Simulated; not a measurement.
Ds, 110 electrons, occupied as [Rn] 5f14 6d9 7s1 (a chosen configuration; the ground configuration is not known). Calculated with a radial shooting solver on a logarithmic mesh with Libxc functionals: Dirac Kohn-Sham, BP86, spin-unpolarised, spherical densities, finite nucleus; open shells fill j = l - 1/2 first; Fermi nuclear charge, rms radius 6.05 fm (estimated from 0.836 A^(1/3) + 0.57 fm).

Radial electron density D(r) = 4 pi r^2 rho(r):

```
   r/bohr * D(r) (the largest magnitude, 222, reaches the edge; | marks zero)
0.0008759 |             *
 0.001206 |                   *
 0.001675 |                         *
 0.002306 |                                 *
 0.003201 |                                        *
 0.004409 |                                              *
  0.00612 |                                                *
 0.008428 |                                             *
  0.01161 |                                         *
  0.01611 |                                         *
  0.02219 |                                                *
   0.0308 |                                                      *
  0.04242 |                                                 *
  0.05888 |                                             *
  0.08109 |                                                     *
   0.1126 |                                                 *
    0.155 |                                     *
   0.2135 |                                          *
   0.2963 |                             *
   0.4081 |                *
   0.5665 |                *
   0.7802 |          *
    1.083 |     *
    1.492 |  *
     2.07 |*
    2.851 *
    3.927 *
    5.451 *
    7.507 *
```

D(r) has 5 maxima, at r = 0.00588, 0.0318, 0.0914, 0.217, 0.502 bohr, and minima at 0.0138, 0.0557, 0.158, 0.428 bohr, inside which lie 2.23, 10.56, 30.23, 63.50 electrons.

The run behind this took 0.24 s (wall time) on one thread (processor not recorded).
